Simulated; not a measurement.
Reaction (redistribution): `[Cl][SnH2][SeH]` + `C[SiH](C)C#N` → `[SeH][SnH3]` + `C[Si](C)(Cl)C#N`

Gas-phase electronic energies from the program, PBE0-D4/def2-TZVP geometries. CCSD(T)/CBS adds triple-zeta CCSD(T) − MP2 to the extrapolated MP2 energy (def2 sets, frozen cores). DFT in def2-TZVPP. Elements past krypton have def2 core potentials. For Se, Sn outer-core shells are correlated without core-valence functions, which leaves a few kJ/mol of doubt a bond. Scalar relativity is left out up to krypton. Each species was taken in one conformer, which may not be the lowest.

`[Cl][SnH2][SeH]`:

Cartesian coordinates in Å:
```
Cl 1.039 -0.931 -1.960
Sn 0.213 0.481 -0.295
Se -0.074 -0.817 1.837
H 1.403 1.664 -0.032
H -1.277 1.045 -0.886
H -1.305 -1.442 1.336
```

`C[SiH](C)C#N`:

```xyz
12

C     0.209    0.255   -1.632
Si    0.307    0.387    0.221
C    -1.252   -0.141    1.088
C     1.675   -0.739    0.792
N     2.512   -1.453    1.137
H     1.158    0.534   -2.094
H    -0.568    0.919   -2.018
H    -0.032   -0.766   -1.936
H     0.723    1.749    0.643
H    -1.515   -1.168    0.824
H    -2.083    0.509    0.802
H    -1.135   -0.087    2.172
```

`[SeH][SnH3]`:

```xyz
6

Se   -1.116   -1.604    0.118
Sn    0.563    0.291    0.028
H    -2.236   -0.704   -0.190
H     2.063   -0.438    0.366
H     0.170    1.463    1.203
H     0.556    0.993   -1.526
```

`C[Si](C)(Cl)C#N`:

```xyz
12

C    -0.936    1.369   -0.197
Si    0.175   -0.090   -0.433
C    -0.135   -1.499    0.724
Cl    0.070   -0.743   -2.375
C     1.925    0.479   -0.182
N     3.001    0.842    0.011
H    -1.978    1.082   -0.361
H    -0.683    2.166   -0.898
H    -0.839    1.759    0.820
H     0.569   -2.313    0.540
H    -1.149   -1.882    0.591
H    -0.020   -1.171    1.760
```

CCSD(T)/CBS gives -0.05 eV.

Problem. Another level gave -0.10 eV. Which?
A. BLYP/def2-TZVPP
B. LDA (SPW92)/def2-TZVPP
C. r2SCANh-D4/def2-TZVPP
D. BHLYP/def2-TZVPP

Solution. C. r2SCANh-D4 -0.10, BLYP 0.01, BHLYP -0.03, LDA (SPW92) -0.16 eV.

Largest T1 diagnostic among the species: 0.012.

The D4 term adds −0.04 eV with B3LYP and −0.02 eV with PBE0; it sums over pairs of atoms, weighted by their polarisabilities, and B3LYP, whose exchange is more repulsive, gets the larger term. In def2-TZVPP, CCSD(T) changes the Hartree–Fock value by −0.12 eV (the triples alone add −0.01 eV) and MP2 changes it by −0.14 eV.

B3LYP here is the variant with VWN-RPA as its local correlation; programs differ in this.

CCSD(T)/CBS has its own doubt, a few kJ/mol and more with outer-core shells, so smaller differences from it don't rank the levels.

Wall-clock times of runs on species here (6 to 12 atoms): PBE0-D4/def2-TZVPP single point (4 runs), 1.4 to 3.7 s each; r2SCANh-D4/def2-TZVPP single point (4 runs), 2 to 6 s each; PBE0-D4/def2-TZVP relaxation (4 runs), 9 to 31 s each; CCSD(T)/def2-TZVPP single point (4 runs), 14 s to 5.4 min each; PBE0-D4/def2-TZVP vibrational analysis (4 runs), 37 s to 4.1 min each. They ran on 2 to 4 threads of Arm Neoverse V2 (where recorded). Some hosts were shared, so the times are rough. The program was a development build.
